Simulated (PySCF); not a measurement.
**Mayer bond orders and bond lengths**

Species: HfCpMe3, C₈H₁₄Hf (singlet state).
Cartesian coordinates in Å at the PBE0-D3(BJ)/def2-SVP level; atoms count from 1:
```
atom  x, y, z in Å
Hf1    0.0017    0.0025   -0.4332
C2     0.6697   -1.0094    1.7932
C3    -0.7460   -0.9925    1.7772
C4    -1.1620    0.3616    1.7899
C5    -0.0060    1.1775    1.8146
C6     1.1291    0.3289    1.8159
H7     1.2983   -1.9000    1.7728
H8    -1.3975   -1.8646    1.7598
H9    -2.1924    0.7163    1.7698
H10    0.0064    2.2669    1.8216
H11    2.1703    0.6480    1.8311
C12    2.0554    0.0209   -1.2927
H13    2.6036    0.9596   -1.0937
H14    1.9510   -0.0622   -2.3934
H15    2.7044   -0.8106   -0.9664
C16   -1.0131    1.7811   -1.3069
H17   -2.0764    1.8771   -1.0244
H18   -0.9780    1.6786   -2.4100
H19   -0.5228    2.7392   -1.0578
C20   -1.0206   -1.7515   -1.3475
H21   -2.0920   -1.8229   -1.0875
H22   -0.5609   -2.7264   -1.1062
H23   -0.9647   -1.6283   -2.4479
```

Bond orders from the PBE0/pcSseg-1 (def2-TZVP on Hf) density (PySCF). Geometry: PBE0-D3(BJ)/def2-SVP; no solvent, vibrations or thermal averaging. Atoms past krypton carry effective core potentials; spin–orbit coupling is left out.

Task: Give the Mayer order of every bond between heavy atoms, beside its length.

Result: 
```json
{"bond": "Hf1–C2", "length (Å)": "2.535", "Mayer order": "0.286"}
{"bond": "Hf1–C3", "length (Å)": "2.537", "Mayer order": "0.262"}
{"bond": "Hf1–C4", "length (Å)": "2.535", "Mayer order": "0.283"}
{"bond": "Hf1–C5", "length (Å)": "2.536", "Mayer order": "0.277"}
{"bond": "Hf1–C6", "length (Å)": "2.537", "Mayer order": "0.267"}
{"bond": "Hf1–C12", "length (Å)": "2.226", "Mayer order": "0.947"}
{"bond": "Hf1–C16", "length (Å)": "2.226", "Mayer order": "0.950"}
{"bond": "Hf1–C20", "length (Å)": "2.227", "Mayer order": "0.946"}
{"bond": "C2–C3", "length (Å)": "1.416", "Mayer order": "1.256"}
{"bond": "C2–C6", "length (Å)": "1.415", "Mayer order": "1.260"}
{"bond": "C3–C4", "length (Å)": "1.417", "Mayer order": "1.249"}
{"bond": "C4–C5", "length (Å)": "1.415", "Mayer order": "1.261"}
{"bond": "C5–C6", "length (Å)": "1.417", "Mayer order": "1.247"}
```

By pair of heavy elements: C–Hf: lowest Hf1–C3 (0.262, 2.537 Å), highest Hf1–C16 and Hf1–C12 (0.950, 2.226 Å). C–C: all 5 within 0.02 of one another (1.247 to 1.261). Bonds named together lie within 0.004.

Task: And the bonds to hydrogen?

Result: C–H: 0.93 to 0.99 (14 bonds).

Task: Sum the orders of all bonds at each heavy atom with more than one neighbour.

Result: Hf1 4.218, C2 3.783, C3 3.753, C4 3.774, C5 3.767, C6 3.759, C12 3.751, C16 3.749, C20 3.752. Orders between atoms that aren't bonded are not in these sums.

For a closed shell the Mayer order of atoms A and B is Σ (PS)μν (PS)νμ over the basis functions μ on A and ν on B, with P the density and S the overlap matrix.

Run time: the PBE0/pcSseg-1 Hf:def2-TZVP NMR shielding run behind this (23 atoms in its input) took 75 s (wall time) on one thread of Arm Neoverse V1, with a peak memory of 1.4 GiB. The host was shared with other jobs, which can slow a run.
